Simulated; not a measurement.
Md, configuration [Rn] 5f13 7s2. All-electron calculation, scalar-relativistic Kohn-Sham, PBE, spin-unpolarised, spherical densities, finite nucleus; Fermi nuclear charge, rms radius 5.89 fm (estimated from 0.836 A^(1/3) + 0.57 fm); hard spherical wall at 12 bohr. Program: a radial shooting solver on a logarithmic mesh with Libxc functionals.

Unscreened Slater integrals over Kohn-Sham orbitals (cm^-1). Empty in this configuration: 7p.

| integral | value |
|---|---|
| F0(7s,7s) | 52149 |
| F0(7s,5f) | 67014 |
| G3(7s,5f) | 3096.2 |
| F0(7s,6p) | 65171 |
| G1(7s,6p) | 6204.6 |
| F0(7s,6s) | 66533 |
| G0(7s,6s) | 2031.6 |
| F0(7s,7p) | 40374 |
| G1(7s,7p) | 20463 |
| F0(5f,5f) | 185540 |
| F2(5f,5f) | 90538 |
| F4(5f,5f) | 58774 |
| F6(5f,5f) | 43058 |
| F0(5f,6p) | 142400 |
| F2(5f,6p) | 60518 |
| G2(5f,6p) | 38822 |
| G4(5f,6p) | 28469 |
| F0(5f,6s) | 169190 |
| G3(5f,6s) | 51336 |
| F0(5f,7p) | 45070 |
| F2(5f,7p) | 4801.2 |
| G2(5f,7p) | 1147.9 |
| G4(5f,7p) | 991.83 |
| F0(6p,6p) | 124690 |
| F2(6p,6p) | 67666 |
| F0(6p,6s) | 138540 |
| G1(6p,6s) | 82862 |
| F0(6p,7p) | 44388 |
| F2(6p,7p) | 7416.6 |
| G0(6p,7p) | 1161.2 |
| G2(6p,7p) | 1535.8 |
| F0(6s,6s) | 160540 |
| F0(6s,7p) | 44897 |
| G1(6s,7p) | 2051.6 |
| F0(7p,7p) | 35054 |
| F2(7p,7p) | 19290 |

Derived for the open shells (J is the average intra-shell exchange parameter used in DFT+U). 5f: F4/F2 = 0.649, F6/F2 = 0.476, J = (286 F2 + 195 F4 + 250 F6)/6435 = 7478 cm^-1.

Run time: the calculation behind this took 0.21 s (wall time) on one thread (processor not recorded).
